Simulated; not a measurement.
Reactions of C3HN, SMILES `C#CC#N`.

Computed with an electronic-structure code on PBE0-D4/def2-TZVP structures; ΔE is electronic, products minus reactants. CBS: MP2 limit from def2 TZ/QZ plus the TZ coupled-cluster correction, frozen cores. This one scheme is used for every species. DFT in def2-TZVPP. B3LYP here is the variant with VWN-RPA as its local correlation; programs differ in this. def2 core potentials past Kr. For Se, Sn outer-core shells are correlated without core-valence functions, which leaves a few kJ/mol of doubt a bond. Scalar relativity is left out up to krypton. Each species was taken in one conformer, which may not be the lowest.

```csv
reaction,CCSD(T)/CBS(def2) (eV)
`C#CC#N` + `[NH2][SnH2][OH]` → `C#C[O][SnH2][NH2]` + `C#N`,?
`C#CC#N` + `C[SeH]` → `C#C[Se]C` + `C#N`,0.17
`C#CC#N` + NH₃ → `N#CN` + acetylene,0.40
`C#CC#N` + `C=N` → `C=NC#N` + acetylene,0.35
```

(1) Fill in the missing values. (Estimate.)

Largest T1 diagnostic: 0.016, for `C=NC#N`.

## Answers

(1) Computed: `C#CC#N` + `[NH2][SnH2][OH]` → `C#C[O][SnH2][NH2]` + `C#N`: +0.49 eV.

Wall-clock times of runs on species here: PBE0-D4/def2-TZVP vibrational analysis (10 runs), 3.6 s to 2.3 min each. They ran on 2 to 4 threads of various AMD EPYC and Arm Neoverse processors (where recorded). Some shared hosts; development build.
